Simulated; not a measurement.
Consider the formal exchange of groups at a B–Al bond: `N[BH][Al]([Cl])[Cl]` + `IC1C=C1` → `NBC1C=C1` + `[Cl][Al]([Cl])[I]`.

Calculated with an electronic-structure code (gas phase, PBE0-D4/def2-TZVP geometries, no zero-point term in ΔE). CBS: MP2 limit from def2 TZ/QZ plus the TZ coupled-cluster correction, frozen cores. Functionals use def2-TZVPP. Elements past krypton have def2 core potentials. For I outer-core shells are correlated without core-valence functions, which leaves a few kJ/mol of doubt a bond. Each species was taken in one conformer, which may not be the lowest.

`N[BH][Al]([Cl])[Cl]`:

Cartesian coordinates in Å:
```
N -1.040 -0.082 -1.090
B -0.512 0.675 -0.058
Al 1.117 -0.169 0.998
Cl 2.165 0.678 2.604
Cl 1.782 -2.077 0.386
H -0.691 -0.991 -1.351
H -1.816 0.224 -1.657
H -1.005 1.743 0.167
```

`IC1C=C1`:

```xyz
7

I     1.230   -1.420   -1.624
C    -0.034   -0.642   -0.033
C     0.336    0.582    0.677
C    -0.654    0.677   -0.155
H    -0.508   -1.500    0.432
H     1.025    1.035    1.369
H    -1.394    1.268   -0.666
```

`NBC1C=C1`:

Cartesian coordinates in Å:
```
N 1.328 -1.478 -0.636
B 0.853 -0.211 -0.305
C -0.602 -0.001 0.193
C -0.948 1.138 1.144
C -1.336 1.310 -0.062
H 2.263 -1.650 -0.961
H 0.764 -2.310 -0.572
H 1.603 0.722 -0.414
H -1.239 -0.892 0.271
H -0.863 1.474 2.163
H -1.823 1.898 -0.820
```

`[Cl][Al]([Cl])[I]`:

```xyz
4

Cl    2.107   -0.214    0.033
Al    0.052    0.066    0.013
Cl   -0.713    1.970    0.312
I    -1.447   -1.822   -0.358
```

| level | ΔE (kJ/mol) |
| --- | --- |
| PBE-QIDH | -195.5 |
| r2SCAN0 | -194.1 |

(1) What does CCSD(T)/CBS give? (Best estimate.)

(2) What do rigid-rotor, harmonic-oscillator terms from PBE0-D4/def2-TZVP frequencies (298.15 K, 1 bar) make of the CCSD(T)/CBS value? (Estimate.)

Largest T1 diagnostic among the species: 0.012.

Results:

(1) The program gave: -191.7 kJ/mol. The listed levels differ from it by -3.8, -2.4 kJ/mol.

(2) Computed: ΔZPE = +1.6 kJ/mol, ΔH = -190.6 kJ/mol, ΔS = -14 J/(mol·K), ΔG = -186.3 kJ/mol.

In def2-TZVPP, CCSD(T) changes the Hartree–Fock value by +17.8 kJ/mol (the triples alone add +4.2 kJ/mol) and MP2 changes it by +9.0 kJ/mol. From r2SCAN to r2SCAN0 (25 % exact exchange), in def2-TZVPP and without D4, ΔE moves by −8.1 kJ/mol. Leaving LDA and LC-ωPBE aside and taking each functional with its dispersion term where it has one, the values, not all of them listed here, spread over 28.1 kJ/mol, from PBE-QIDH to BLYP-D4. LDA lies −6.1 kJ/mol from PBE without D4.

CCSD(T)/CBS has its own doubt, a few kJ/mol and more with outer-core shells, so smaller differences from it don't rank the levels.

Wall times of runs on species here (4 to 11 atoms): BLYP-D4/def2-TZVPP single point (4 runs), 2 to 3.5 s each; LC-wPBE/def2-TZVPP single point (3 runs), 2.8 to 3.7 s each; PBE0-D4/def2-TZVPP single point (4 runs), 3 to 4.8 s each; PBE0-D4/def2-TZVP relaxation (4 runs), 24 to 55 s each; CCSD(T)/def2-TZVPP single point (4 runs), 24 s to 8.5 min each; PBE0-D4/def2-TZVP vibrational analysis (4 runs), 55 s to 3.5 min each. They ran on 2 threads of Arm Neoverse V1 or Arm Neoverse V2 (where recorded). Some hosts were shared, and the program was a development build.
